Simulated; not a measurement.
The structure below was handed to an optimiser as a first guess. [HI2Si]+ (intended: bonds I1–Si2, Si2–I3, Si2–H4), every atom displaced at random, sigma 0.10 A.

```xyz
4

I     -2.1143    -1.1477     0.0334
Si     0.0042     0.0966     0.0375
I      2.1244    -0.7663     0.0450
H     -0.0143     1.8173    -0.1160
```
Charge +1, spin multiplicity 1.

Level of theory: PBE/def2-TZVP with def2 ECPs, restricted as run.

After 5 energy evaluations the energy has fallen by 11.2 kcal/mol and the intended bonds are there. Against the start: Newly counted as bonds: Si2–H4 (1.73 → 1.49 Å). The end point (C2v): minimum.

Final geometry:
```xyz
4

I     -2.0113    -1.0428     0.0406
Si    -0.0107     0.1762    -0.0094
I      2.1224    -0.7914     0.0576
H     -0.1004     1.6579    -0.0889
```

Bonds are judged by distance (1.2 times the sum of covalent radii, 1.32 for bridging hydrogen, 1.5 where pieces are held stiffly; atoms across a flat four-ring of two O, N, S or halogen bridges, and doubly bridged s-block atoms, are not joined).
